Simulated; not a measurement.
# Energy profile

The step: C₃H₈BF ([CH3][CH2][B]([CH3])[F]) → CH₂BF ([CH2][B][F]) + C₂H₆ (CC); bonds formed: C2–H5; bonds broken: B1–C2, C4–H5 (atoms numbered as in the saddle structure below).

```xyz
13
angstrom
B -0.8598 0.6084 0.4234
C 0.7331 -0.1354 0.2064
C 0.7481 -1.6207 -0.1043
C -1.0913 1.8524 -0.2544
H -0.2346 0.3509 -0.6715
F -1.6490 -0.2324 1.1157
H 1.4845 0.4287 -0.3518
H 0.9579 0.0436 1.2639
H 1.7162 -2.0585 0.1456
H 0.5594 -1.8107 -1.1637
H -0.0173 -2.1427 0.4710
H -0.2910 2.3667 -0.7767
H -2.0560 2.3495 -0.3037
```

Electronic energies by CCSD(T) at an estimated basis limit (MP2 extrapolated from triple and quadruple zeta, plus CCSD(T) − MP2 in triple zeta), on PBE0-D4/def2-TZVP structures; C3H8BF, singlet; no counterpoise correction. Basis: def2-TZVPP and def2-QZVPP; cores frozen in the correlated methods. Extrapolation: Hartree–Fock as exp(−7.88 √X), correlation as X^−2.97.

Question: Give the profile in kcal/mol, counted from the start structure. (An estimate is asked for; the value comes from the calculation.)

Answer: Computed:
```
                                                                                                                                           point  kcal/mol
                                                                                                                                 start structure      0.00
                                                                                                                                          saddle     75.62
                                                                                                                                   end structure     56.29
separated: CH2BF (linked as [CH2][B][F]; B1, C4, F6, H12, H13; singlet) + C2H6 (linked as [CH3][CH3]; C2, C3, H5, H7, H8, H9, H10, H11; singlet)     58.04
```

No T1 diagnostic of these runs exceeds 0.014.

For scale, one of the runs: CCSD(T)/def2-TZVPP, 267 basis functions, launched by `dft run in.yaml --threads 8 --pin off --events-out ev --progress --plain --max-ram 19148MiB`. Hardware: 8 CPU threads of an Intel Xeon Platinum 8488C, shared host. Wall time 98 s; peak host memory 7.2 GiB.
